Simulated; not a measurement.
Q: All-electron calculation, scalar-relativistic Kohn-Sham, LB94 model potential, spin-polarised, spherical densities, finite nucleus; open shells are filled with parallel spins first (spin-orbit coupling, left out, can overturn this in heavy ions); Fermi nuclear charge, rms radius of each element as measured or else 0.836 A^(1/3) + 0.57 fm. Program: a radial shooting solver on a logarithmic mesh with Libxc functionals. Response by self-consistent Sternheimer equations with the Hartree and adiabatic LDA kernel, the relativistic mass of each level held fixed and spin-orbit coupling left out. For heavy and open-shell atoms this level of theory can miss by tens of per cent. Rank Th, Cd3+, Pm+, Sn, Rn, Bi2+, K3+, Cm (NIST ground configurations) by static dipole polarisability, largest first.

A: Th 119.6, Cm 93.92, Pm+ 64.94, Sn 49.97, Rn 32.80, Bi2+ 14.11, Cd3+ 3.753, K3+ 3.040 bohr^3.

Timing: 8 timed runs behind this took 0.46 to 2.1 s of wall time each (median 1.3 s), on one thread (processor not recorded).
